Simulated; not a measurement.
Reactions of BClH₄OSi, SMILES `[SiH3]OBCl`.

Computed with an electronic-structure code on PBE0-D4/def2-TZVP structures; ΔE is electronic, products minus reactants. CCSD(T)/CBS is the MP2 limit (def2-TZVPP, def2-QZVPP) plus CCSD(T) − MP2 in def2-TZVPP, frozen cores. This one scheme is used for every species, atoms too. Functionals use def2-TZVPP. B3LYP here is the variant with VWN-RPA as its local correlation; programs differ in this. No spin–orbit coupling; open shells (•) take unrestricted orbitals. Spin–orbit coupling would lower the free atoms: a little for F. Bonds to Se are less sure, by a few kJ/mol each and by 10 to 20 or more in all where they break to atoms, as the def2 sets lack core-valence functions. Scalar relativity is left out up to krypton. One conformer a species, not always the lowest.

| reaction | B3LYP-D4 (kcal/mol) | r2SCAN-D4 (kcal/mol) | B2PLYP (kcal/mol) |
| --- | --- | --- | --- |
| `[SiH3]OBCl` + `NBS` → `[SiH3]NBS` + `OBCl` | 10.4 | 9.9 | 10.2 |
| `[SiH3]OBCl` + F• → `[SiH3]O[B]Cl`• + H–F | -29.5 | -32.5 | -29.9 |
| `[SiH3]OBCl` + `N=C=O` → `O=C=NBCl` + `O[SiH3]` | 8.4 | 8.4 | 8.1 |
| `[SiH3]OBCl` + `C=C(N)S` → `C=C(N)S[SiH3]` + `OBCl` | 5.8 | 4.5 | 6.5 |
| `[SiH3]OBCl` + `C#C[SeH]` → `C#C[Se][SiH3]` + `OBCl` | 5.3 | 4.0 | 5.5 |
| `[SiH3]OBCl` + H₂ → `BO[SiH3]` + HCl | 19.9 | 22.0 | 19.1 |
| `[SiH3]OBCl` + `[NH2][AlH][Cl]` → `[SiH3][NH][AlH][Cl]` + `OBCl` | 8.3 | 7.7 | 8.4 |
| `[SiH3]OBCl` + H₂ → `BCl` + `O[SiH3]` | 31.1 | 31.8 | 29.7 |
| `[SiH3]OBCl` + CH₃SH → `CSBO[SiH3]` + HCl | 4.6 | 4.3 | 5.4 |
| `[SiH3]OBCl` + `CS[SiH3]` → `CS[SiH2]BCl` + `O[SiH3]` | 39.7 | 39.2 | 40.6 |

Q: Give the CCSD(T)/CBS values in the same order. (Estimate.)

A: The calculation gave: 9.8, -31.3, 9.0, 5.4, 4.6, 19.8, 8.0, 30.2, 4.5, 38.6 kcal/mol.

Largest T1 diagnostic: 0.018, for `N=C=O`.

Wall-clock times of runs on species here (2 to 12 atoms): PBE0-D4/def2-TZVPP single point (23 runs), 0.05 to 5.5 s each; r2SCAN-D4/def2-TZVPP single point (23 runs), 0.2 to 9 s each; PBE0-D4/def2-TZVP relaxation (23 runs), 0.15 s to 2.2 min each; PBE0-D4/def2-TZVP vibrational analysis (22 runs), 0.15 s to 3.2 min each. They ran on 2 to 4 threads of various AMD EPYC, Arm Neoverse and Intel Xeon processors (where recorded). Some hosts were shared, and the program was a development build.
